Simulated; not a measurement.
An input meant for Ge(SMe)2Me2 (C4H12GeS2) (charge 0, singlet; atoms displaced at random, 0.08 Å in each coordinate).

```yaml
crystal:
  periodic: [false, false, false]
  atoms:
    - {symbol: Ge, position_ang: [-1.005923, -1.198550, 0.058176]}
    - {symbol: S, position_ang: [0.298378, -1.543277, 5.206402]}
    - {symbol: C, position_ang: [2.764289, 1.367766, 6.331808]}
    - {symbol: H, position_ang: [4.457014, 1.083374, 4.129444]}
    - {symbol: H, position_ang: [3.448113, 1.266392, 8.353279]}
    - {symbol: H, position_ang: [1.135031, 3.506061, 6.097876]}
    - {symbol: S, position_ang: [3.556494, -1.816612, -1.832523]}
    - {symbol: C, position_ang: [3.214422, 0.297171, -5.353716]}
    - {symbol: H, position_ang: [1.619860, -0.439588, -6.411622]}
    - {symbol: H, position_ang: [5.087700, -0.296233, -6.662038]}
    - {symbol: H, position_ang: [2.483017, 2.679689, -4.803572]}
    - {symbol: C, position_ang: [-2.298112, 2.866624, -0.312240]}
    - {symbol: H, position_ang: [-2.830714, 3.317621, -2.721526]}
    - {symbol: H, position_ang: [-0.131709, 4.219696, 0.302975]}
    - {symbol: H, position_ang: [-4.380500, 3.392375, 0.667811]}
    - {symbol: C, position_ang: [-3.842641, -4.000172, -0.775472]}
    - {symbol: H, position_ang: [-3.991818, -4.086674, -3.339841]}
    - {symbol: H, position_ang: [-5.878395, -3.792114, 0.223105]}
    - {symbol: H, position_ang: [-2.621854, -6.655857, -0.419186]}
basis:
  gaussian: {orbitals: def2-mTZVPP}
hamiltonian: {xc: {name: PBE0}}
scf: {omitted_lower_state_checks: [starts]}
output: {forces: true}
```

```sh
$ dft run in.yaml --threads 2 --pin off --events-out ev --progress --plain --max-ram 31744MiB --backend cuda --devices 0, --max-vram 18GiB
```

Shortened log:

```
Functional definition: PBE0
2094 factors; integrals over basis functions are off by at most 6.6e-4 eV
mean field evaluation 1: about -82391.2810 eV, gradient 6.9e1 eV
mean field evaluation 2: about -81637.2060 eV, gradient 2.2e2 eV
mean field evaluation 4: about -81909.0235 eV, gradient 2.0e2 eV
mean field evaluation 8: about -82427.9610 eV, gradient 2.4e1 eV
mean field evaluation 16: about -82433.8881 eV, gradient 1.2e0 eV
mean field evaluation 32: about -82434.0068 eV, gradient 3.3e-4 eV
mean field -82434.00684910 eV, -3029.3938759276 hartree, gradient 2.7e-6 eV, S^2 0.000000; 0 other end points of the search recorded, 0 dependent functions left out
reference -82434.00691794 eV, -3029.3938784575 hartree; 50, 50 occupied and 176, 176 virtual orbitals, 2094 factors
Total energy: -82434.00691794 eV, -3029.3938784575 hartree
Atom 0 at    -1.005923    -1.198550     0.058176 Å, force    -0.312968    -0.049996    -0.125648 eV/Å
Atom 1 at     0.298378    -1.543277     5.206402 Å, force     0.130276     0.193907    -0.031030 eV/Å
Atom 2 at     2.764289     1.367766     6.331808 Å, force     0.427886     0.801449     1.591437 eV/Å
Atom 3 at     4.457014     1.083374     4.129444 Å, force    -0.641705     0.094719     0.973893 eV/Å
Atom 4 at     3.448113     1.266392     8.353279 Å, force    -0.922529     0.163472    -2.880583 eV/Å
Atom 5 at     1.135031     3.506061     6.097876 Å, force     0.964408    -1.248718     0.207363 eV/Å
Atom 6 at     3.556494    -1.816612    -1.832523 Å, force    -0.261031     0.177828    -0.156687 eV/Å
Atom 7 at     3.214422     0.297171    -5.353716 Å, force    -1.248599    -0.420553    -2.230302 eV/Å
Atom 8 at     1.619860    -0.439588    -6.411622 Å, force     2.592107     1.169843     1.661926 eV/Å
Atom 9 at     5.087700    -0.296233    -6.662038 Å, force    -1.804899     0.594836     1.202599 eV/Å
Atom 10 at     2.483017     2.679689    -4.803572 Å, force     0.486803    -1.494653    -0.371593 eV/Å
Atom 11 at    -2.298112     2.866624    -0.312240 Å, force    -1.105547     1.189791    -0.702568 eV/Å
Atom 12 at    -2.830714     3.317621    -2.721526 Å, force     0.455294    -0.365472     2.022884 eV/Å
Atom 13 at    -0.131709     4.219696     0.302975 Å, force    -1.370462    -0.762613    -0.334674 eV/Å
Atom 14 at    -4.380500     3.392375     0.667811 Å, force     2.157602    -0.465518    -0.947685 eV/Å
Atom 15 at    -3.842641    -4.000172    -0.775472 Å, force    -1.371869    -0.449848    -0.520110 eV/Å
Atom 16 at    -3.991818    -4.086674    -3.339841 Å, force    -0.005920     0.116196     1.957784 eV/Å
Atom 17 at    -5.878395    -3.792114     0.223105 Å, force     2.327293    -0.257750    -1.235820 eV/Å
Atom 18 at    -2.621854    -6.655857    -0.419186 Å, force    -0.496139     1.013080    -0.081186 eV/Å
Dipole moment:    -0.198521     0.240715     0.022538 e Å
Checks for a lower state left out: starts
```

Question: What is wrong with this run?

Answer: The geometry is stretched to more than twice its size. The calculation finished and met its thresholds. The result belongs to that input, not to the species as meant.

The run behind this (19 atoms in its input) took 3.1 s (wall time) on one NVIDIA H100 GPU, with 2 threads of AMD EPYC 7R13. The host and GPU were shared, and the program was a development build.
